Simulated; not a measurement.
Values are calculated unless marked as measured or tabulated.
All-electron atom: neutral flerovium in [Rn] 5f14 6d10 7s2 7p2 (a chosen configuration; the ground configuration is not known). Code: a radial shooting solver on a logarithmic mesh with Libxc functionals. Model: Dirac Kohn-Sham, PBEsol, spin-unpolarised, spherical densities, finite nucleus; open shells fill j = l - 1/2 first; Fermi nuclear charge, rms radius 6.1 fm (estimated from 0.836 A^(1/3) + 0.57 fm).

Unscreened Slater integrals over Kohn-Sham orbitals (hartree). Large and small components are both included. Empty in this configuration: 7p3/2.

integral            value
F0(7p1/2,7p1/2)   0.32348
F0(7p1/2,6d5/2)   0.38827
G3(7p1/2,6d5/2)  0.085898
F0(7p1/2,7s1/2)   0.35790
G1(7p1/2,7s1/2)   0.23186
F0(7p1/2,6d3/2)   0.39387
G1(7p1/2,6d3/2)   0.10151
F0(7p1/2,7p3/2)   0.24718
G2(7p1/2,7p3/2)  0.099736
F0(6d5/2,6d5/2)   0.55932
F2(6d5/2,6d5/2)   0.29589
F4(6d5/2,6d5/2)   0.19815
F0(6d5/2,7s1/2)   0.45920
G2(6d5/2,7s1/2)   0.16530
F0(6d5/2,6d3/2)   0.58009
F2(6d5/2,6d3/2)   0.30639
G2(6d5/2,6d3/2)   0.30435
G4(6d5/2,6d3/2)   0.20440
F0(6d5/2,7p3/2)   0.26966
F2(6d5/2,7p3/2)  0.073756
G1(6d5/2,7p3/2)  0.030653
G3(6d5/2,7p3/2)  0.023745
F0(7s1/2,7s1/2)   0.40775
F0(7s1/2,6d3/2)   0.46893
G2(7s1/2,6d3/2)   0.14452
F0(7s1/2,7p3/2)   0.26040
G1(7s1/2,7p3/2)  0.090786
F0(6d3/2,6d3/2)   0.60369
F2(6d3/2,6d3/2)   0.32110
F0(6d3/2,7p3/2)   0.27140
F2(6d3/2,7p3/2)  0.067459
G1(6d3/2,7p3/2)  0.021936
G3(6d3/2,7p3/2)  0.018307
F0(7p3/2,7p3/2)   0.20871
F2(7p3/2,7p3/2)   0.10650

Run time: the run behind this took 0.24 s of wall time on one thread (processor not recorded).
